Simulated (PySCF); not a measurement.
Dipole response of Po⁻ (polonium, charge -1)

[Xe] 4f14 5d10 6s2 6p5, 2P determinant. Computed with PySCF 2.14 in aug-cc-pwCVTZ-DK3 (11s10p8d5f1g, 125 functions), with the spin-free X2C one-electron Hamiltonian (Gaussian nucleus). Coupled (time-dependent) response in atomic units; α is the mean over directions.

```
method  mean α (bohr³)         α xx, yy, zz  C₆ (like pair)  S(−4)
   UHF           91.47  74.03, 100.2, 100.2            1525   2311
```

S(−4) is the Cauchy moment in α(ω) = α(0) + S(−4) ω² + …

Spin-orbit coupling is absent.

α(iu) at UHF:

| u (hartree) | α(iu) (bohr³) |
| --- | --- |
| 0 | 91.47 |
| 0.0500 | 86.22 |
| 0.100 | 74.75 |
| 0.200 | 52.10 |
| 0.300 | 36.59 |
| 0.500 | 20.38 |
| 0.750 | 11.94 |
| 1.00 | 8.044 |
| 1.50 | 4.609 |
| 2.00 | 3.104 |
| 3.00 | 1.746 |
| 5.00 | 0.7920 |

A single London oscillator, α(iu) = α/(1 + u²/ω²), gives C₆ = (3/4) ω α². Matching the computed C₆ needs ω = 4 × 1525 / (3 × 91.47²) = 0.243 hartree.

For an ion, C₆ is the dispersion term alone; charge-induced terms of lower order in 1/R come first.

The components differ because the open shell of this determinant is not spherical; for a pure term their mean is the scalar polarisability.

Spin-orbit coupling, absent here, splits the open shell strongly.
